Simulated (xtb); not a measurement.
Someone meant to run xtb 6.7.1 with GFN2-xTB on I4Ti, charge +1, doublet, geometry from GFN2-xTB (such geometries of metal compounds can be far from the true shape) (the multiplicity is a formal guess), atoms displaced at random by about 0.06 Å a coordinate.

Input for xtb:
```
$ xtb mol.xyz --gfn 2 --chrg 1 --uhf 1 --opt --iterations 3 --json

# file mol.xyz
5

Ti    -0.02484657    -0.00211000     0.08177684
I      2.06502050    -0.60325736    -1.48809064
I      0.64805127     0.46949643     2.42394592
I     -1.24884033     2.24146105    -0.91846439
I     -1.77088670    -2.04416775     0.02380417
```

What the program printed (banner, timings and long lists left out):

```
          :  Broyden damping             0.4000000          :
          :  net charge                          1          :
          :  unpaired electrons                  1          :
          ...................................................

 iter      E             dE          RMSdq      gap      omega  full diag
   1    -16.5613758 -0.165614E+02  0.653E+00    1.49       0.0  T
   2    -16.5218049  0.395709E-01  0.814E+00    2.16       1.0  T
   3    -16.5541494 -0.323445E-01  0.619E+00    1.76       1.0  T

   *** convergence criteria cannot be satisfied within 3 iterations ***

         #    Occupation            Energy/Eh            Energy/eV
      -------------------------------------------------------------
         1        2.0000           -0.9934876             -27.0342
       ...           ...                  ...                  ...
        10        2.0000           -0.6321644             -17.2021
        11        2.0000           -0.6302701             -17.1505
        12        1.9998           -0.6232329             -16.9590
        13        1.9985           -0.6211857             -16.9033
        14        1.9968           -0.6204821             -16.8842
        15        1.6607           -0.6156623             -16.7530
ERROR STOP

Error termination. Backtrace:
        16        1.3442           -0.6144167             -16.7191 (HOMO)
        17                         -0.5496234             -14.9560 (LUMO)
        18                         -0.5488564             -14.9351
        19                         -0.5396440             -14.6845
        20                         -0.5374450             -14.6246
        21                         -0.5352141             -14.5639
       ...                                ...                  ...
        45                          2.1802132              59.3266
      -------------------------------------------------------------
                  HL-Gap            0.0647933 Eh            1.7631 eV
             Fermi-level           -0.5985246 Eh          -16.2867 eV

########################################################################
[ERROR] Program stopped due to fatal error
-3- Single point calculation terminated
-2- xtb_calculator_singlepoint: Electronic structure method terminated
-1- scf: Self consistent charge iterator did not converge
########################################################################

abnormal termination of xtb
```

Task: Find the mistake and give the fix.

Result: --iterations 3 is too few SCF cycles. The run doesn't converge: `-1- scf: Self consistent charge iterator did not converge`. Mend: leave the default.
```diff
-$ xtb mol.xyz --gfn 2 --chrg 1 --uhf 1 --opt --iterations 3 --json
+$ xtb mol.xyz --gfn 2 --chrg 1 --uhf 1 --opt --json
```
The mended run converges to -16.55471 Eh.
